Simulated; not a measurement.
Harmonic frequencies (cm⁻¹) at PBE0-D4/def2-TZVP from the program: 82, 165, 236, 343, 374, 463, 566, 567, 811, 1016, 1111, 1125, 1176, 1206, 1250, 1478, 1489, 1501, 3068, 3151, 3186.

Each molecule was computed in one conformer, which needn't be the lowest.

Task: Which molecule is it?
A. `FCOC(F)Cl`
B. `COC(F)(F)Cl`
C. `O=[CH][Ga]([F])[GeH3]`
D. `BOC(Cl)OC#N`

Result: B.

Wall-clock times of runs on species here: PBE0-D4/def2-TZVP vibrational analysis (4 runs), 68 s to 3.5 min each. They ran on 4 threads of various AMD EPYC and Arm Neoverse processors. Shared hosts; development build.
